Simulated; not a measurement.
The numbers below are computed, except where a source is named.
All-electron atom: Pa56+ in [Ar] 3d10 4s2 4p5. Code: a radial shooting solver on a logarithmic mesh with Libxc functionals. Model: scalar-relativistic Kohn-Sham, PBE, spin-unpolarised, spherical densities, point nucleus.

Normalised radial functions P(r) = r R(r), r in bohr:

```
   r/bohr * 2s (the largest magnitude, 4.25, reaches the edge; | marks zero)
0.0009966                             |      *
 0.001267                             |       *
 0.001598                             |         *
 0.002031                             |          *
 0.002582                             |           *
 0.003256                             |             *
  0.00414                             |             *
 0.005263                             |              *
 0.006637                             |              *
 0.008437                             |            *
  0.01073                             |         *
  0.01353                             |     *
   0.0172                             *
  0.02186                     *       |
  0.02757             *               |
  0.03505      *                      |
  0.04455  *                          |
  0.05618  *                          |
  0.07142       *                     |
  0.09007              *              |
   0.1145                     *       |
   0.1456                          *  |
   0.1836                            *|
   0.2334                             *
   0.2967                             *
   0.3741                             *
   0.4756                             *
   0.6046                             *
   0.7625                             *
   0.9694                             *
```

2s: eigenvalue -24199 eV, 1 radial node at r = 0.0170 bohr, <r> = 0.0581 bohr, 90 % of the charge inside 0.0908 bohr.

Time and hardware: the calculation behind this took 0.1 s of wall time on one thread (processor not recorded).
